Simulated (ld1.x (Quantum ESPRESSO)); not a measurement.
Pseudopotential generation for silver: RRKJ, PBE, scalar-relativistic.

Ag, norm-conserving RRKJ (Kleinman–Bylander form), made with ld1.x (Quantum ESPRESSO) 7.5 (PBE, scalar-relativistic). Core [Ar] 3d10, reference 4s2 4p6 4d10 5s1 5p0. Waves: 4p (bound): rc 1.45 bohr; 4d (bound): rc 1.60 bohr; 4s (bound): rc 0.85 bohr. Local part: the s channel. Core correction: Bessel-smoothed model core, default radius (core density twice the valence density). rho0 = 0.001.

Occupied shells without a wave of their own: 5s. They enter only through the test configuration that unscreens the potential, and ld1.x also counts them in the model core charge.

All-electron outer shells of the reference configuration (PBE, scalar-relativistic, ld1.x):

```csv
shell,level (eV),outermost node (bohr),outermost maximum (bohr)
3p,-557.49,0.15,0.32
3d,-358.48,–,0.27
4s,-95.05,0.44,0.82
4p,-58.57,0.44,0.87
4d,-7.44,0.43,1.04
5s,-4.40,1.11,2.49
5p,-0.74,1.25,3.86
```

What the tests gave:

```json
{
  "Cutoffs needed": "140 Ry and 260 Ry (the cutoffs (Ry, on a coarse ladder) from which the occupation-weighted sum of valence levels, in a spherical-Bessel basis at the reference potential, stays within 10 and 1 mRy of its value at 400 Ry)",
  "Ghost test": "no extra level below or beside the all-electron valence levels (p, d, s, f tested) (spherical-Bessel basis up to 400 Ry, 20 bohr box)",
  "Largest excitation error": "-502 meV (all-electron minus pseudo) for 4s2 4p6 4d8 5s0 5p0, out of 7 test configurations"
}
```

ld1.x takes every shell without a wave as core, so the model core holds the 5s electrons as well and exchange and correlation see them twice. This cancels in the reference configuration, but the file is broken for other ones, and its errors say nothing about a proper core correction.

Generation and tests took about 1.7 s on one core of a shared server CPU.
